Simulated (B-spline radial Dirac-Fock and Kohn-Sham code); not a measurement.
**The free francium atom: differential elastic cross section for electrons at 71.5 keV**

The computed values come from a radial atomic solver: relativistic (Dirac) partial waves in the static field of the Dirac-Fock atom with Furness-McCarthy exchange, without polarisation or absorption potentials.

```
θ (°)  dσ/dΩ (a₀²/sr)  Sherman function
    5            4.28             0.000
   10           0.481             0.000
   15           0.130             0.001
   20          0.0481             0.005
   25          0.0221             0.014
   30          0.0118             0.027
   35         0.00699             0.040
   40         0.00448             0.051
   45         0.00306             0.055
   50         0.00220             0.049
   55         0.00166             0.032
   60         0.00130             0.005
   65         0.00105            -0.032
   70        0.000865            -0.076
   75        0.000730            -0.125
   80        0.000627            -0.177
   85        0.000547            -0.229
   90        0.000484            -0.278
   95        0.000434            -0.324
  100        0.000393            -0.364
  105        0.000360            -0.396
  110        0.000332            -0.420
  115        0.000310            -0.435
  120        0.000291            -0.442
  125        0.000276            -0.439
  130        0.000263            -0.427
  135        0.000253            -0.407
  140        0.000244            -0.380
  145        0.000237            -0.347
  150        0.000232            -0.307
  155        0.000227            -0.263
  160        0.000223            -0.215
  165        0.000221            -0.164
  170        0.000219            -0.111
  175        0.000218            -0.056
```

The total elastic cross section is 1.24 a₀², the first transport cross section 0.0102 a₀² and the second, weighted with (3/2) sin²θ, 0.0212 a₀². The mean deflection is ⟨1 − cos θ⟩ = 0.00821, and 0.16 % of the collisions scatter beyond 90°.

Phase shifts modulo π (rad) for κ = −1 to −5: -1.451, 0.375, -0.303, -0.743, -1.060.
